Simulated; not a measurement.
In(PMe3)H3 (C₃H₁₂InP). Total charge 0; singlet. Geometry PBE-D4/def2-SVP, basis def2-TZVP.

```tsv
atom	x (Å)	y (Å)	z (Å)
C1	1.590	-0.944	0.236
C2	-0.744	-0.866	-1.474
C3	0.613	1.590	-0.765
In4	-1.555	0.238	2.135
P5	0.031	-0.002	-0.044
H6	2.200	-1.015	-0.688
H7	1.337	-1.963	0.590
H8	2.179	-0.443	1.029
H9	-1.050	-1.883	-1.159
H10	-1.655	-0.314	-1.778
H11	-0.051	-0.939	-2.337
H12	-0.266	2.200	-1.053
H13	1.180	2.150	0.005
H14	1.257	1.428	-1.653
H15	-0.479	1.228	3.107
H16	-1.666	-1.475	2.501
H17	-2.921	1.010	1.348
```

| run | HOMO (eV) | LUMO (eV) |
| --- | --- | --- |
| A | -6.01 | -0.50 |
| B | -6.38 | -0.44 |
| C | -7.35 | 0.50 |
| D | -7.16 | 0.20 |
| E | -9.86 | 1.94 |
| F | -6.29 | -0.02 |

In the def2 sets In takes a core potential; there is no spin–orbit coupling. LC-ωPBE has ω = 0.4 bohr⁻¹.

**Question.** The runs used B97M-V, LC-ωPBE, PBE, PBE0, r2SCAN, r2SCAN0. Estimate which is which.

**Answer.** A PBE (0 % exact exchange); B B97M-V (0 % exact exchange); C r2SCAN0 (25 % exact exchange); D PBE0 (25 % exact exchange); E LC-ωPBE (range-separated); F r2SCAN (0 % exact exchange). Exact exchange lowers occupied and raises empty levels; among semilocal functionals meta-GGAs tend to open the gap a little, and such runs are hard to tell apart. The gap grows from 5.51 eV (PBE) to 11.80 eV (LC-ωPBE).

Run times: 6 timed runs behind this (inputs of 17 atoms) took 4.2 to 18 s of wall time each (median 6.5 s), on 4 threads of Arm Neoverse V1. For example: PBE-D4/def2-TZVP single point, 4.2 s; LC-wPBE/def2-TZVP single point, 4.5 s; B97M-V/def2-TZVP single point, 18 s. This isn't a like-for-like benchmark. The hosts were shared, and the program was a development build.
